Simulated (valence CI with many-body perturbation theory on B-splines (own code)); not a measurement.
# Forbidden lines of Ra83+

Level of theory: configuration interaction combined with many-body perturbation theory (CI+MBPT): three valence electrons over a frozen Dirac-Fock core [He], a basis of 11 s, 11 p, 10 d, 8 f, 5 g, 2 h functions for each j, with the one-electron correlation potential Σ1, the two-electron term Σ2, the three-electron term Σ3, Breit, model QED; selected CI, second order for the rest, scaled by the run's own slope (own B-spline code, finite nucleus).

No measured spectrum was set against this ion. As an estimate, large intervals hold to a few tenths of a per cent, small ones and those within an open d or f shell to about a per cent.

Lines 51 to 84 of 84 in falling wavelength, among levels below 25152 eV, chosen from the decays that carry over 1 % of a level's rate. Wavelengths and rates use the calculated energies. Electric multipoles are in the length gauge, E1 and E2 with the static RPA response of the core. S is in atomic units (e²a₀⁴ for E2 and M2, e²a₀⁶ for E3), for M1 in squared Bohr magnetons. Weak lines are less certain than strong ones. Lines between different terms over intervals too small for the method are left out, as are lines whose strength nearly cancels. The highest levels of a list are the least certain.

Levels are named by their leading jj configuration (3d3/2^4 stands for four electrons in 3d with j = 3/2), which in mixed levels can hold well under half, so a name can repeat and another be missing. Letters in brackets count levels of one name in rising energy.

| λ vac (nm) | Upper | Lower | Type | A (s⁻¹) | S (a.u.) |
| --- | --- | --- | --- | --- | --- |
| 0.06949 | (2p1/2^2 3d5/2) J=5/2 | (2s 2p1/2^2) J=1/2 | E2 | 3.37e+13 | 2.92e-05 |
| 0.06948 | (2s 2p3/2 3d5/2) J=1/2 | (2s^2 2p3/2) J=3/2 | E2 | 2.59e+13 | 7.48e-06 |
| 0.06945 | (2p1/2 2p3/2 3d5/2) J=7/2 [a] | (2s 2p1/2 2p3/2) J=5/2 | E2 | 1.97e+12 | 2.27e-06 |
| 0.06939 | (2p1/2 2p3/2 3d5/2) J=9/2 | (2s 2p1/2 2p3/2) J=5/2 | E2 | 3.61e+13 | 5.18e-05 |
| 0.06934 | (2p3/2^2 3d5/2) J=5/2 [b] | (2s 2p3/2^2) J=1/2 | E2 | 3.49e+13 | 3.00e-05 |
| 0.06929 | (2p1/2 2p3/2 3d5/2) J=7/2 [a] | (2s 2p1/2 2p3/2) J=3/2 [a] | E2 | 3.27e+13 | 3.73e-05 |
| 0.06921 | (2s 2p3/2 3d5/2) J=7/2 [b] | (2s^2 2p3/2) J=3/2 | E2 | 2.54e+13 | 2.89e-05 |
| 0.06920 | (2p3/2^2 3d5/2) J=9/2 | (2s 2p3/2^2) J=5/2 | E2 | 3.65e+13 | 5.17e-05 |
| 0.06920 | (2p3/2^2 3d5/2) J=7/2 | (2s 2p3/2^2) J=5/2 | E2 | 2.30e+13 | 2.60e-05 |
| 0.06583 | (2s^2 4p3/2) J=3/2 | (2s^2 2p3/2) J=3/2 | E2 | 1.67e+12 | 7.37e-07 |
| 0.06560 | (2p1/2^2 4f7/2) J=7/2 | (2p1/2^2 2p3/2) J=3/2 | E2 | 1.99e+13 | 1.73e-05 |
| 0.06559 | (2s 2p1/2 4f7/2) J=7/2 [b] | (2s 2p1/2 2p3/2) J=3/2 [b] | E2 | 1.18e+13 | 1.02e-05 |
| 0.06559 | (2s 2p1/2 4f7/2) J=5/2 | (2s 2p1/2 2p3/2) J=1/2 | E2 | 1.38e+13 | 8.97e-06 |
| 0.06526 | (2s 2p1/2 4f7/2) J=9/2 | (2s 2p1/2 2p3/2) J=5/2 | E2 | 1.92e+13 | 2.03e-05 |
| 0.06524 | (2s 2p1/2 4f7/2) J=7/2 [a] | (2s 2p1/2 2p3/2) J=3/2 [a] | E2 | 1.40e+13 | 1.19e-05 |
| 0.06515 | (2s^2 4f7/2) J=7/2 | (2s^2 2p3/2) J=3/2 | E2 | 1.94e+13 | 1.63e-05 |
| 0.05886 | (2p1/2^2 5f7/2) J=7/2 | (2p1/2^2 2p3/2) J=3/2 | E2 | 1.35e+13 | 6.82e-06 |
| 0.05885 | (2s 2p1/2 5f7/2) J=7/2 [b] | (2s 2p1/2 2p3/2) J=3/2 [b] | E2 | 7.76e+12 | 3.91e-06 |
| 0.05885 | (2s 2p1/2 5f7/2) J=5/2 | (2s 2p1/2 2p3/2) J=1/2 | E2 | 9.15e+12 | 3.46e-06 |
| 0.05858 | (2s 2p1/2 5f7/2) J=9/2 | (2s 2p1/2 2p3/2) J=5/2 | E2 | 1.35e+13 | 8.32e-06 |
| 0.05857 | (2s 2p1/2 5f7/2) J=7/2 [a] | (2s 2p1/2 2p3/2) J=3/2 [a] | E2 | 1.00e+13 | 4.92e-06 |
| 0.05849 | (2s^2 5f7/2) J=7/2 | (2s^2 2p3/2) J=3/2 | E2 | 1.36e+13 | 6.64e-06 |
| 0.05627 | (2s 2p1/2 4p3/2) J=5/2 | (2s 2p1/2^2) J=1/2 | E2 | 2.00e+12 | 6.04e-07 |
| 0.05603 | (2s^2 4p3/2) J=3/2 | (2s^2 2p1/2) J=1/2 | E2 | 2.47e+12 | 4.87e-07 |
| 0.05600 | (2s 2p1/2 4f5/2) J=5/2 [a] | (2s 2p1/2^2) J=1/2 | E2 | 7.81e+12 | 2.30e-06 |
| 0.05590 | (2s 2p1/2 4f5/2) J=5/2 [b] | (2s 2p1/2^2) J=1/2 | E2 | 1.12e+13 | 3.29e-06 |
| 0.05590 | (2s 2p1/2 4f5/2) J=3/2 | (2s 2p1/2^2) J=1/2 | E2 | 1.93e+13 | 3.76e-06 |
| 0.05567 | (2s^2 4f5/2) J=5/2 | (2s^2 2p1/2) J=1/2 | E2 | 1.53e+13 | 4.39e-06 |
| 0.05525 | (2p1/2^2 4d3/2) J=3/2 | (2s 2p1/2^2) J=1/2 | E2 | 6.64e+12 | 1.22e-06 |
| 0.05096 | (2s 2p1/2 5f5/2) J=5/2 [a] | (2s 2p1/2^2) J=1/2 | E2 | 5.59e+12 | 1.03e-06 |
| 0.05088 | (2s 2p1/2 5f5/2) J=5/2 [b] | (2s 2p1/2^2) J=1/2 | E2 | 7.90e+12 | 1.44e-06 |
| 0.05088 | (2s 2p1/2 5f5/2) J=3/2 | (2s 2p1/2^2) J=1/2 | E2 | 1.37e+13 | 1.67e-06 |
| 0.05084 | (2s^2 5p3/2) J=3/2 | (2s^2 2p1/2) J=1/2 | E2 | 1.26e+12 | 1.52e-07 |
| 0.05068 | (2s^2 5f5/2) J=5/2 | (2s^2 2p1/2) J=1/2 | E2 | 1.11e+13 | 1.99e-06 |

Cost: a run of the calculation behind this took 1.7 min (wall time) on one thread of Arm Neoverse V2. The host was shared, so the time is rough.
